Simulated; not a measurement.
A set of 12 reactions (ligand exchange), with CCSD(T)/CBS values in kJ/mol:

| reaction | ΔE |
| --- | --- |
| `[SiH3][O][GaH][Br]` + `O[Si]O` → `O[Si]O[SiH3]` + `[OH][GaH][Br]` | 2.1 |
| `O=CCB(F)F` + `CC(=O)O` → `CC(=O)OB(F)F` + `CC=O` | -81.2 |
| `O[CH2][Al]([F])[Cl]` + HBr → `[F][Al]([Cl])[Br]` + CH₃OH | -174.2 |
| `N[SiH]([SiH3])Br` + `BO` → `BO[SiH](N)[SiH3]` + HBr | 11.4 |
| `C[SiH2]C(=O)O` + `BN[SiH3]` → `BN([SiH3])[SiH2]C` + `O=CO` | -57.2 |
| `COB(F)Cl` + H₂S → `COB(F)S` + HCl | 21.6 |
| `[SiH3]O[Si]O[SiH3]` + `[SH][SnH3]` → `[SiH3][S][SnH3]` + `O[Si]O[SiH3]` | 29.1 |
| `[AlH2][NH][AlH2]` + `C=CCO` → `C=CC[O][AlH2]` + `[NH2][AlH2]` | -37.8 |
| `[Cl][SbH2]` + CH₃SH → `C[S][SbH2]` + HCl | 15.8 |
| `[NH2][GeH]([F])[SiH3]` + `[OH][Ga]([F])[F]` → `[F][Ga]([F])[O][SiH3]` + `[NH2][GeH2][F]` | -83.4 |
| `CN([SiH3])[SiH2]F` + `CO[SiH2]N` → `CO[SiH2]N[SiH2]F` + `CN[SiH3]` | 4.3 |
| `C#[C][GaH][SH]` + CH₃NH₂ → `C[NH][GaH][SH]` + `C#C` | -4.9 |

Program: an electronic-structure code. Geometries: PBE0-D4/def2-TZVP. ΔE: electronic, gas phase. CCSD(T)/CBS adds triple-zeta CCSD(T) − MP2 to the extrapolated MP2 energy (def2 sets, frozen cores). This one scheme is used for every species. Functionals use def2-TZVPP. Elements past krypton have def2 core potentials. For Br, Ga, Ge, Sb, Sn outer-core shells are correlated without core-valence functions, which leaves a few kJ/mol of doubt a bond. Scalar relativity is left out up to krypton. One conformer a species, not always the lowest.

Q: Give the mean, mean absolute and largest difference (level minus CCSD(T)/CBS, kJ/mol) for: PBE-D4, r2SCAN-D4, PBE0-D4, ωB97X-V, B2PLYP, PBE, r2SCAN, HF/def2-TZVPP, MP2/def2-TZVPP, SCS-MP2/def2-TZVPP, CCSD/def2-TZVPP, CCSD(T)/def2-TZVPP, MP2/def2-QZVPP, CCSD/CBS(def2). (An estimate is asked.)

A: the program gave:
| level | mean | mean absolute | largest |
| --- | --- | --- | --- |
| PBE-D4 | 5.1 | 8.0 | 26.6 |
| r2SCAN-D4 | 1.6 | 2.5 | 6.7 |
| PBE0-D4 | 3.0 | 4.8 | 15.5 |
| ωB97X-V | 1.7 | 2.6 | 7.5 |
| B2PLYP | 0.8 | 3.5 | 7.5 |
| PBE | 6.0 | 9.0 | 25.8 |
| r2SCAN | 1.9 | 2.8 | 6.8 |
| HF/def2-TZVPP | -2.5 | 12.7 | -31.5 |
| MP2/def2-TZVPP | -1.3 | 2.4 | -7.5 |
| SCS-MP2/def2-TZVPP | -1.3 | 3.4 | -12.7 |
| CCSD/def2-TZVPP | -0.3 | 3.0 | 7.7 |
| CCSD(T)/def2-TZVPP | 0.0 | 2.1 | -5.1 |
| MP2/def2-QZVPP | -1.5 | 2.6 | -7.1 |
| CCSD/CBS(def2) | -0.4 | 1.8 | 3.9 |

The largest T1 diagnostic in the set is 0.016, for `O=CO` (customary mark 0.02).

CCSD(T)/CBS is a level of theory with its own doubt, and the functionals carry their triple-zeta basis error, so these figures describe this set and don't rank the functionals.

Wall times of runs on species here (2 to 15 atoms): PBE-D4/def2-TZVPP single point (45 runs), 0.2 to 4.6 s each on 2 to 4 threads, plus one NVIDIA H100 GPU for 2 of the runs; wB97X-V/def2-TZVPP single point (45 runs), 0.45 to 13 s each on 2 to 4 threads, plus one NVIDIA H100 GPU for 2 of the runs; MP2/def2-QZVPP single point (29 runs), 3.6 to 35 s each on 2 to 4 threads, plus one NVIDIA H100 GPU for 2 of the runs; PBE0-D4/def2-TZVP vibrational analysis (37 runs), 1.5 s to 2.9 min each on 2 to 4 threads, plus one NVIDIA H100 GPU for one of the runs. They ran on various AMD EPYC, Arm Neoverse and Intel Xeon processors (where recorded). Some hosts and some GPUs were shared, and the program was a development build.
